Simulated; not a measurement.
Reactions of C4H3F3 (`FC1C=CC1(F)F`).

Calculated with an electronic-structure code (gas phase, PBE0-D4/def2-TZVP geometries, no zero-point term in ΔE). CBS: MP2 limit from def2 TZ/QZ plus the TZ coupled-cluster correction, frozen cores. This one scheme is used for every species, atoms too. DFT in def2-TZVPP. Open shells (•) are unrestricted, without spin–orbit coupling. Spin–orbit coupling would lower the free atoms: a little for C, F.

```json
{"reaction": "`FC1C=CC1(F)F` → `FCC#CC(F)F`", "B97M-V (kJ/mol)": "66", "CCSD(T)/def2-SVP (kJ/mol)": "56", "revPBE-D4 (kJ/mol)": "67"}
{"reaction": "`FC1C=CC1(F)F` → `FC1=C(F)C(F)C1`", "B97M-V (kJ/mol)": "24", "CCSD(T)/def2-SVP (kJ/mol)": "37", "revPBE-D4 (kJ/mol)": "18"}
{"reaction": "`FC1C=CC1(F)F` → `FC1=C[C@H](F)[C@H]1F`", "B97M-V (kJ/mol)": "18", "CCSD(T)/def2-SVP (kJ/mol)": "27", "revPBE-D4 (kJ/mol)": "13"}
{"reaction": "`FC1C=CC1(F)F` → `FC1=CCC1(F)F`", "B97M-V (kJ/mol)": "-6", "CCSD(T)/def2-SVP (kJ/mol)": "-4", "revPBE-D4 (kJ/mol)": "-8"}
{"reaction": "`FC1C=CC1(F)F` + H₂ → `FC1(F)C=CC1` + H–F", "B97M-V (kJ/mol)": "-90", "CCSD(T)/def2-SVP (kJ/mol)": "-90", "revPBE-D4 (kJ/mol)": "-87"}
{"reaction": "`FC1C=CC1(F)F` + H₂ → `F[C@@H]1C=C[C@H]1F` + H–F", "B97M-V (kJ/mol)": "-57", "CCSD(T)/def2-SVP (kJ/mol)": "-53", "revPBE-D4 (kJ/mol)": "-59"}
{"reaction": "`FC1C=CC1(F)F` → 4 C• + 3 F• + 3 H•", "B97M-V (kJ/mol)": "4343", "CCSD(T)/def2-SVP (kJ/mol)": "4138", "revPBE-D4 (kJ/mol)": "4384"}
{"reaction": "`FC1C=CC1(F)F` → `CC#CC(F)(F)F`", "B97M-V (kJ/mol)": "-17", "CCSD(T)/def2-SVP (kJ/mol)": "-33", "revPBE-D4 (kJ/mol)": "-5"}
```

Q: Give the CCSD(T)/CBS values in the same order. (Estimate.)

A: the program gave: 60, 35, 23, 0, -104, -74, 4328, -13 kJ/mol.

Largest T1 diagnostic: 0.012, for `FC1=C(F)C(F)C1`.

Wall-clock times of runs on species here (2 to 10 atoms): revPBE-D4/def2-TZVPP single point (10 runs), 0.1 to 2.6 s each; PBE0-D4/def2-TZVPP single point (10 runs), 0.05 to 3.3 s each; PBE0-D4/def2-TZVP relaxation (10 runs), 0.15 to 74 s each; CCSD(T)/def2-TZVPP single point (10 runs), 0.1 s to 6 min each. They ran on 2 to 4 threads of various Arm Neoverse and Intel Xeon processors (where recorded). Some hosts were shared, so the times are rough. The program was a development build.
